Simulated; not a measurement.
Geometry (Å), basis def2-QZVPP:
```xyz
2

Ga     0.00000     0.00000    -0.05282
H      0.00000     0.00000     1.63741
```

Output of a run of the program:

```
WARN dft: RAYON_NUM_THREADS=1 ignored (pool sized by the plan → 1); use --threads N
Functional definition: HF
integrals: 0.04 GiB planned
284 factors; integrals over basis functions are off by at most 3.4e0 eV
354 factors; integrals over basis functions are off by at most 6.2e0 eV
mean field: 0.21 GiB planned
mean field evaluation 1: about -52342.3546 eV, gradient 8.6e0 eV
mean field evaluation 2: about -52342.8418 eV, gradient 4.3e0 eV
mean field evaluation 4: about -52342.9485 eV, gradient 9.1e-1 eV
mean field evaluation 8: about -52342.9574 eV, gradient 1.4e-6 eV
mean field -52342.95740865 eV, -1923.5682054371 hartree, gradient 1.4e-6 eV, S^2 0.796454; 0 other end points of the search recorded, 0 dependent functions left out
14 core orbitals not correlated
reference -52342.95740865 eV, -1923.5682054371 hartree; 2, 1 occupied and 103, 104 virtual orbitals, 354 factors
second order -0.91573780 eV of doubles, -0.00000000 eV of singles
Total energy: -52343.87314645 eV, -1923.6018581804 hartree
```

Q: Write an input that produces this run.

A: One answer among several that fit: 
```yaml
crystal:
  periodic: [false, false, false]
  atoms:
    - {symbol: Ga, position_ang: [-0.00000000, -0.00000000, -0.05281953]}
    - {symbol: H, position_ang: [0.00000000, 0.00000000, 1.63740538]}
basis:
  gaussian:
    orbitals: def2-QZVPP.json
    fitting: {mean_field: def2-universal-jkfit, correlation: def2-QZVPP-RIFIT.json}
total_charge: 1
magnetization: {spin_polarized: true, initial_magnetization: 1}
correlation: {method: mp2, electrons: outside_noble_gas}
``` A basis named .json is the Basis Set Exchange file of that set.

Keys are those of the program.
